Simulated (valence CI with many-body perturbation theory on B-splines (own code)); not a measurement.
Br²⁸⁺: what the settings do

Computed by configuration interaction combined with many-body perturbation theory (CI+MBPT): five valence electrons over a frozen Dirac-Fock core [He], a basis of 6 s, 6 p, 5 d, 3 f, 1 g functions for each j, with the one-electron correlation potential Σ1, the two-electron term Σ2, the three-electron term Σ3, Breit, model QED; selected CI, second order for the rest, scaled by the run's own slope (own B-spline code, finite nucleus).

The last digits are not significant, and no measured levels were compared; by estimate large intervals hold to a few tenths of a per cent, small ones and those within an open d or f shell to about a per cent. Among the levels kept, up to 4500 cm⁻¹ of a level comes from second order outside the variational space, and about a tenth of that is noise between levels of different J, which matters for small intervals.

The reference run has the lowest level (2s^2 2p1/2^2 2p3/2) J=3/2 and an ionisation energy of 3167.96 eV. Its largest variational space holds 12641 state functions.

Levels are named by their leading jj configuration (3d3/2^4 stands for four electrons in 3d with j = 3/2), which in mixed levels can hold well under half, so a name can repeat and another be missing. Letters in brackets count levels of one name in rising energy.

Changed runs:
A. orbitals per symmetry with explicit Σ2 and valence Breit (the others get mean screening factors) 5 → 1
B. QED terms on → off; hole-hole ladder in Σ2 on → off
C. logarithmic knot step 0.27 → 0.4
D. start configuration 2s2 2p3 → 2s5 (bad on purpose)

Excitation energies of the reference run in cm⁻¹, and shifts in cm⁻¹:

| Level | Reference | A | B | C |
| --- | --- | --- | --- | --- |
| (2s^2 2p1/2 2p3/2^2) J=3/2 | 338888 | -93 | -834 | -3.1 |
| (2s^2 2p1/2 2p3/2^2) J=5/2 | 436354 | -24 | -918 | -3.4 |
| (2s^2 2p1/2 2p3/2^2) J=1/2 | 565190 | +189 | -667 | -3.1 |
| (2s^2 2p3/2^3) J=3/2 | 889211 | +41 | -1586 | -6.6 |
| (2s 2p1/2^2 2p3/2^2) J=5/2 | 1305630 | +77 | +9169 | -7.0 |
| (2s 2p1/2^2 2p3/2^2) J=3/2 | 1539100 | +148 | +8832 | -9.1 |
| (2s 2p1/2^2 2p3/2^2) J=1/2 | 1553960 | +308 | +8970 | -8.0 |
| (2s 2p1/2 2p3/2^3) J=3/2 [a] | 1829020 | +212 | +8701 | -10 |
| (2s 2p1/2 2p3/2^3) J=5/2 | 1932660 | +173 | +8435 | -10 |
| (2s 2p1/2 2p3/2^3) J=1/2 | 2086980 | +343 | +8604 | -10 |
| (2s 2p1/2 2p3/2^3) J=3/2 [b] | 2169730 | +226 | +8576 | -11 |
| (2s 2p3/2^4) J=1/2 | 2543320 | +366 | +7761 | -13 |
| Ionisation energy (eV) | 3167.96 | -0.06 | +0.019 | -0.0014 |

Run D: It gave no result: a shell was given more electrons than it holds. The program said: "a valence shell holds more than 4l+2 electrons".

Timing: 4 of the runs behind this needed 16 to 18 s of wall time each, on one thread of Arm Neoverse V2. The hosts were shared with other jobs.
